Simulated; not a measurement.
Reactions of C₃H₇BO (`CB(C)C=O`).

Program: an electronic-structure code. Geometries: PBE0-D4/def2-TZVP. ΔE: electronic, gas phase. CCSD(T)/CBS is the MP2 limit (def2-TZVPP, def2-QZVPP) plus CCSD(T) − MP2 in def2-TZVPP, frozen cores. This one scheme is used for every species, atoms too. Functionals use def2-TZVPP. B3LYP here is the variant with VWN-RPA as its local correlation; programs differ in this. Open shells (•) are unrestricted, without spin–orbit coupling. Spin–orbit coupling would lower the free atoms: a little for B, C, O. Each species was taken in one conformer, which may not be the lowest.

| reaction | B3LYP-D4 (eV) | CCSD(T)/CBS(def2) (eV) |
| --- | --- | --- |
| `CB(C)C=O` + `O=CO` → `CB(C)OC=O` + `C=O` | -1.10 | -1.14 |
| `CB(C)C=O` + H–F → `CB(F)C=O` + CH₄ | -1.44 | -1.36 |
| `CB(C)C=O` → `CBC=O` + `[CH2]` (triplet) | 5.00 | 5.07 |
| `CB(C)C=O` → `BCC1CO1` | 1.75 | 1.62 |
| `CB(C)C=O` + `N=C(N)O` → `N/C(O)=N\C=O` + `CBC` | -0.69 | -0.59 |
| `CB(C)C=O` + `BNCC` → `BN(C)CC` + `CBC=O` | 0.86 | 0.85 |
| `CB(C)C=O` + H₂ → `CBC=O` + CH₄ | -0.17 | -0.14 |
| `CB(C)C=O` → B• + 3 C• + 7 H• + O• | 50.36 | 50.05 |
| `CB(C)C=O` + CH₃NH₂ → `CB(C)CN` + `C=O` | 0.02 | -0.03 |
| `CB(C)C=O` → `CC1CB1O` | -0.42 | -0.55 |

Largest T1 diagnostic: 0.016, for `N/C(O)=N\C=O`.

Wall times of runs on species here (2 to 15 atoms): PBE0-D4/def2-TZVPP single point (19 runs), 0.05 to 10 s each; PBE0-D4/def2-TZVP vibrational analysis (18 runs), 0.15 s to 17 min each. They ran on 2 to 4 threads of various AMD EPYC, Arm Neoverse and Intel Xeon processors (where recorded). Some hosts were shared, so the times are rough. The program was a development build.
